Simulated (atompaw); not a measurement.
LDA (PW92) PAW (atompaw) dataset for polonium (Po), scalar-relativistic all-electron reference.

atompaw 4.2.0.5 input, output lines left out:

```
Po 84
LDA-PW scalarrelativistic loggrid 2001 logderivrange -3 5 201
6 6 5 4 0 0
6 1 4
0 0 0
c
c
c
c
c
v
c
c
c
c
v
c
c
c
c
2
2.60 2.05 2.15 1.80
y
-0.75
n
y
0.9
n
y
0.45
n
modrrkj vanderbiltortho besselshape
3 0 troulliermartins
2.00
2.60
2.60
2.35
2.60
```

All-electron outer shells of the reference configuration (LDA (PW92), scalar-relativistic, ld1.x):

```json
{"shell": "5p", "level (eV)": "-106.27", "outermost node (bohr)": "0.47", "outermost maximum (bohr)": "0.83"}
{"shell": "5d", "level (eV)": "-33.34", "outermost node (bohr)": "0.50", "outermost maximum (bohr)": "0.99"}
{"shell": "6s", "level (eV)": "-17.20", "outermost node (bohr)": "0.96", "outermost maximum (bohr)": "1.79"}
{"shell": "6p", "level (eV)": "-5.81", "outermost node (bohr)": "1.11", "outermost maximum (bohr)": "2.30"}
```

(1) Does this generation succeed?

Results:

(1) No. atompaw 4.2.0.5 stopped with "atompaw: The overlap operator has at least one negative eigenvalue!": the overlap operator built from these waves and projectors is not positive definite.

The atompaw run behind this lasted 6.2 s of wall time on one thread (processor not recorded).
